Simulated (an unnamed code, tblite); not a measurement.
Removing and adding an electron: Ga(NH2tBu)Cl3 (C₄H₁₁Cl₃GaN). Total charge 0; singlet. Geometry: PBE-D4/def2-SVP. The unnamed code, gas phase; energy differences of separate SCF runs; the oxidised species was run as a doublet alone; the reduced species was run as a doublet alone.

```
atom    x (Å)    y (Å)    z (Å)
 Ga1  -0.6544  -2.1019   1.4308
  N2  -0.4259  -0.0827   0.9419
  C3   0.1520   0.4951  -0.3308
  C4   0.0888   2.0269  -0.2206
  C5   1.6044   0.0225  -0.4571
  C6  -0.6950   0.0031  -1.5094
  H7  -1.3834   0.2826   1.0779
  H8   0.1006   0.2815   1.7536
  H9  -0.9567   2.3823  -0.1077
 H10   0.5048   2.4957  -1.1339
 H11   0.6793   2.3953   0.6440
 H12   2.2128   0.3478   0.4119
 H13   1.6697  -1.0804  -0.5177
 H14   2.0581   0.4563  -1.3693
 H15  -0.6696  -1.0997  -1.5977
 H16  -1.7567   0.3060  -1.3992
 H17  -0.3128   0.4429  -2.4509
Cl18  -1.5039  -1.6693   3.4040
Cl19   1.3419  -2.9762   1.4516
Cl20  -2.0541  -2.9280  -0.0213
```

The xTB rows come from tblite. HSE06 is defined as in plane-wave codes, on full-range PBE exchange.

Question: Estimate orbital energies and vertical ionisation energies and electron affinities at: GFN1-xTB; GFN2-xTB; PBE-D4/def2-TZVP; PBE0-D4/def2-TZVP; HSE06-D4/def2-TZVP.

Answer: 
```tsv
level	−HOMO (eV)	vertical IE (eV)	−LUMO (eV)	vertical EA (eV)	HOMO–LUMO gap (eV)	IE − EA (eV)	remarks
GFN1-xTB	12.43	14.49	6.47	4.16	5.96	10.33	–
GFN2-xTB	11.32	13.74	6.15	3.68	5.17	10.06	–
PBE-D4/def2-TZVP	7.03	–	1.52	-0.44	5.51	–	HOMO above zero (-1 doublet)
PBE0-D4/def2-TZVP	8.45	10.32	0.56	-0.75	7.89	11.07	HOMO above zero (-1 doublet)
HSE06-D4/def2-TZVP	8.05	10.27	0.93	-0.73	7.12	11.00	HOMO above zero (-1 doublet)
```

Relaxing the reduced species (PBE-D4/def2-SVP) changes its energy by -1.09 eV at PBE-D4/def2-TZVP, so the adiabatic electron affinity to this nearest minimum is 0.64 eV. At PBE0-D4/def2-TZVP it is 0.42 eV. The highest occupied level of the relaxed charge -1 doublet lies above zero (up to 0.21 eV). By energy differences its removal costs 0.64 eV (each at its own geometry, to the charge 0 singlet, at PBE-D4/def2-TZVP); self-interaction error and the lack of diffuse functions both raise the level.  Run but left out: PBE-D4/def2-TZVP (charge +1 doublet: an occupied level 0.02 eV above an empty one).   A HOMO above zero means that the electron is unbound at that level or that self-interaction error raises the level; the energy of removing that electron tells which. Raw xTB energy differences between charge states are shifted by several eV; the methods need an empirical correction for them. Sets without diffuse functions give affinities that are too small. A negative affinity means that the extra electron isn't bound; its size then hangs on the basis.

Run times on AMD EPYC 7R13, plus one NVIDIA H100 GPU: PBE-D4/def2-TZVP single point in the unnamed code (3 runs), 2.5 to 6 s each on one NVIDIA H100 GPU, with 2 threads; PBE0-D4/def2-TZVP single point in the unnamed code (3 runs), 3.3 to 9.5 s each on one NVIDIA H100 GPU, with 2 threads. Each time covers all that its run computed. The hosts and some GPUs were shared, and the unnamed code was a development build.
